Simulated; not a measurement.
Species: Md+. Configuration: [Rn] 5f13 7s1. All-electron calculation, Dirac Kohn-Sham, Slater X-alpha with alpha = 0.68, spin-unpolarised, spherical densities, point nucleus; open shells fill j = l - 1/2 first. Program: a radial shooting solver on a logarithmic mesh with Libxc functionals.

Normalised radial functions P(r) = r R(r) (large component), r in bohr:

```
   r/bohr * 5d5/2, o 6p1/2, + 7s1/2 (the largest magnitude, 1.35, reaches the edge; | marks zero, & curves that meet)
 0.001096                             &+
 0.001509                             *&
 0.002078                             *&
 0.002862                             *&
 0.003941                             *&
 0.005384                             *+o
 0.007415                             *+o
  0.01021                             &  o
  0.01406                             +*  o
  0.01921                            +|*  o
  0.02646                            +|  *o
  0.03643                            +| o  *
  0.05017                            o+       *
   0.0691                        o    |+         *
  0.09439                        o    | +       *
     0.13                             o+ *
    0.179                    *      + |     o
   0.2465             *             + |     o
   0.3368                       * o   |+
   0.4638                  o          |   +         *
   0.6387                          o  +                          *
   0.8796                        +    |            o        *
    1.211                         +   |         *         o
    1.655                             |  &           o
    2.279                             *      o  +
    3.138                             * o         +
    4.322                             &        +
    5.905                             &   +
    8.131                             &+
     11.2                             &
```

5d5/2: eigenvalue -140.39 eV, 2 radial nodes at r = 0.140, 0.374 bohr, <r> = 0.742 bohr, 90 % of the charge inside 1.08 bohr. 6p1/2: eigenvalue -43.545 eV, 4 radial nodes at r = 0.0442, 0.132, 0.305, 0.674 bohr, <r> = 1.37 bohr, 90 % of the charge inside 1.99 bohr. 7s1/2: eigenvalue -9.136 eV, 6 radial nodes at r = 0.0128, 0.0542, 0.140, 0.304, 0.634, 1.47 bohr, <r> = 3.47 bohr, 90 % of the charge inside 5.06 bohr.

Cost: the calculation behind this took 0.17 s of wall time on one thread (processor not recorded).
